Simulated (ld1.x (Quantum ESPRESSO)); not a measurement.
## PBEsol ultrasoft dataset for terbium (Tb), scalar-relativistic all-electron reference.

```
Element                 : terbium
Generator               : ld1.x (Quantum ESPRESSO) 7.5
Type                    : ultrasoft
Functional              : PBEsol
Relativity              : scalar-relativistic
Frozen core             : [Xe]
Valence charge          : 11
Reference configuration : 4f9 5d0 6s0 6p0 (charge +2)
Partial waves           : 6s (bound, empty): rcut 2.40, rcutus 3.30 bohr; 6s channel at 0.2 Ry: rcut 2.40, rcutus 3.30 bohr; 6p (bound, empty): rcut 3.70, rcutus 4.20 bohr; 6p channel at 1.1 Ry: rcut 3.70, rcutus 4.20 bohr; 5d (bound, empty): rcut 3.25, rcutus 3.80 bohr; 5d channel at -0.65 Ry: rcut 3.25, rcutus 3.80 bohr; 4f (bound): rcut 0.85, rcutus 0.95 bohr; 4f channel at -0.95 Ry: rcut 0.85, rcutus 0.95 bohr
Local potential         : all-electron potential smoothed inside 0.85 bohr (lloc = -1)
Core correction         : a·sin(br)/r model core inside 0.50 bohr
Augmentation charge     : built from norm-conserving waves at rcut, not smoothed further
```

All-electron outer shells of the reference configuration (PBEsol, scalar-relativistic, ld1.x):

```
shell  level (eV)  outermost node (bohr)  outermost maximum (bohr)
   5s      -61.46                   0.64                      1.18
   5p      -38.72                   0.69                      1.35
   4f      -16.85                      –                      0.56
   6s      -14.15                   1.58                      3.08
   5d      -13.52                   0.78                      1.94
   6p       -9.90                   1.88                      3.81
```

(1) Is the overlap operator S = 1 + Σ q|β⟩⟨β| positive definite (Bessel basis up to 400 Ry)?

Results:

(1) No: its lowest eigenvalue is -20.809, in the d channel, so the generalised eigenproblem breaks down once the basis is large enough.

Test run stopped at test 1 of 7 (negative rho).

The ghost test of this file was not conclusive. Its overlap operator is not positive definite in a basis up to 400 Ry (lowest eigenvalue s -0.36, p -0.92, d -20.81), so the file is unfit for use: the generalised eigenproblem breaks down once the basis is large enough, and its test numbers describe a broken file.

Time and hardware: the calculation behind this took 1.1 s of wall time on one thread (processor not recorded).
